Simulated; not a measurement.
Series AuX(CO): PBE-D4/def2-SVP single points on relaxed structures, gas phase. Core potentials for Au, I, no spin–orbit coupling. Binding counts from free atoms in the multiplicity of their measured ground term, without zero-point energy. Singlets are spin-restricted. Names give formal oxidation states. The structures are stationary points that may keep the symmetry of their start.

```
                species  atoms    state           geometry  HOMO (eV)  LUMO (eV)  gap (eV)  binding per atom (eV)  point group (within 0.1 Å)
        Au(CO)H (CHAuO)      4  singlet  PBE0-D4/def2-TZVP      -6.74      -3.00      3.74                   4.10                         C∞v
        Au(CO)I (AuCIO)      4  singlet   PBE0-D4/def2-SVP      -6.12      -3.21      2.91                   4.11                         C∞v
      Au(CO)Cl (AuCClO)      4  singlet   PBE-D4/def2-TZVP      -6.91      -3.21      3.70                   4.32                         C∞v
    Au(CO)(SH) (CHAuOS)      5  singlet   PBE-D4/def2-TZVP      -5.68      -3.15      2.53                   4.06                           –
    Au(CO)(CN) (AuC2NO)      5  singlet    PBE-D4/def2-SVP      -7.57      -3.85      3.73                   5.30                         C∞v
     Au(CO)Me (C2H3AuO)      7  singlet   PBE0-D4/def2-SVP      -6.36      -2.75      3.60                   4.23                         C3v
Au(CO)(SiH3) (CH3AuOSi)      7  singlet    PBE-D4/def2-SVP      -6.50      -3.26      3.24                   3.68                           –
 Au(CO)(SMe) (C2H3AuOS)      8  singlet    PBE-D4/def2-SVP      -5.21      -3.10      2.11                   4.15                          Cs
```

Problem. Estimate the rows for Au(CO)Br (AuCBrO) (singlet, r2SCAN-D4/def2-SVP geometry); Au(CO)(SeMe) (C2H3AuOSe) (singlet, PBE-D4/def2-SVP geometry); Au(CO)(OMe) (C2H3AuO2) (singlet, r2SCAN-D4/def2-SVP geometry); Au(CO)(vinyl) (C3H3AuO) (singlet, B3LYP-D4/def2-SVP geometry).

Solution. 
```tsv
species	atoms	state	geometry	HOMO (eV)	LUMO (eV)	gap (eV)	binding per atom (eV)	point group (within 0.1 Å)
Au(CO)Br (AuCBrO)	4	singlet	r2SCAN-D4/def2-SVP	-6.57	-3.23	3.34	4.23	C∞v
Au(CO)(SeMe) (C2H3AuOSe)	8	singlet	PBE-D4/def2-SVP	-5.04	-3.10	1.93	4.09	Cs
Au(CO)(OMe) (C2H3AuO2)	8	singlet	r2SCAN-D4/def2-SVP	-5.57	-2.80	2.77	4.29	–
Au(CO)(vinyl) (C3H3AuO)	8	singlet	B3LYP-D4/def2-SVP	-6.13	-2.93	3.20	4.56	Cs
```

The gap (eV) runs from 1.93 (Au(CO)(SeMe)) to 3.74 (Au(CO)H).

Timing: 36 of the runs behind this (inputs of 4 to 8 atoms) needed 0.4 to 26 s of wall time each (median 2 s), on 2 to 4 threads of various AMD EPYC, Arm Neoverse and Intel Xeon processors. For example: PBE-D4/def2-SVP single point (12 runs, 4 to 8 atoms), 0.4 to 2.1 s each on 2 to 4 threads; PBE0-D4/def2-TZVP single point (12 runs, 4 to 8 atoms), 0.65 to 6.5 s each on 2 to 4 threads; PBE0-D4/def2-TZVP relaxation (4 atoms), 7 s on 4 threads; PBE-D4/def2-SVP relaxation (4 runs, 5 to 8 atoms), 4.7 to 26 s each on 2 to 4 threads; r2SCAN-D4/def2-SVP relaxation (2 runs, 4 to 8 atoms), 17 s each on 4 threads; B3LYP-D4/def2-SVP relaxation (8 atoms), 23 s on 4 threads. The times give a sense of scale, and aren't a controlled comparison. The hosts were shared, and the program was a development build.
